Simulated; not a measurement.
Results of a calculation; reference values are marked as such.
The astatine ion At3+, configuration [Xe] 4f14 5d9.5 6s2 6p2 6d0.5 (fractional occupations, a model configuration). Code: a radial shooting solver on a logarithmic mesh with Libxc functionals. Model: non-relativistic Kohn-Sham, r2SCAN, spin-polarised, spherical densities, point nucleus; open shells are filled with parallel spins first (spin-orbit coupling, left out, can overturn this in heavy ions); meta-GGA in the generalised Kohn-Sham scheme; relativity is left out, which matters for an element this heavy.

Radial electron density D(r) = 4 pi r^2 rho(r):

```
   r/bohr * D(r) (the largest magnitude, 154, reaches the edge; | marks zero)
 0.000687 |*
0.0007998 |*
0.0009385 |*
 0.001093 | *
 0.001272 |  *
 0.001481 |  *
 0.001738 |   *
 0.002023 |     *
 0.002355 |      *
 0.002742 |        *
 0.003192 |           *
 0.003745 |              *
  0.00436 |                 *
 0.005076 |                     *
 0.005909 |                        *
 0.006935 |                            *
 0.008073 |                                *
 0.009399 |                                   *
  0.01094 |                                     *
  0.01274 |                                      *
  0.01495 |                                      *
   0.0174 |                                     *
  0.02026 |                                    *
  0.02358 |                                   *
  0.02768 |                                     *
  0.03222 |                                        *
  0.03751 |                                             *
  0.04367 |                                                   *
  0.05083 |                                                      *
  0.05965 |                                                      *
  0.06945 |                                                   *
  0.08085 |                                               *
  0.09412 |                                             *
   0.1104 |                                                *
   0.1286 |                                                   *
   0.1497 |                                                   *
   0.1743 |                                             *
   0.2029 |                                     *
   0.2381 |                               *
   0.2771 |                                 *
   0.3226 |                                    *
   0.3756 |                                   *
   0.4408 |                            *
   0.5131 |                   *
   0.5974 |            *
   0.6954 |          *
   0.8096 |         *
   0.9501 |        *
    1.106 |      *
    1.288 |   *
    1.499 |  *
    1.759 | *
    2.048 |*
    2.384 |*
    2.775 |*
    3.231 *
    3.792 *
    4.414 *
    5.139 *
    5.982 *
     7.02 *
    8.173 *
```

D(r) has 4 maxima, at r = 0.0133, 0.0546, 0.139, 0.344 bohr, and minima at 0.0228, 0.0926, 0.248 bohr, inside which lie 1.92, 11.46, 30.58 electrons.

The run behind this took 0.29 s of wall time on one thread (processor not recorded).
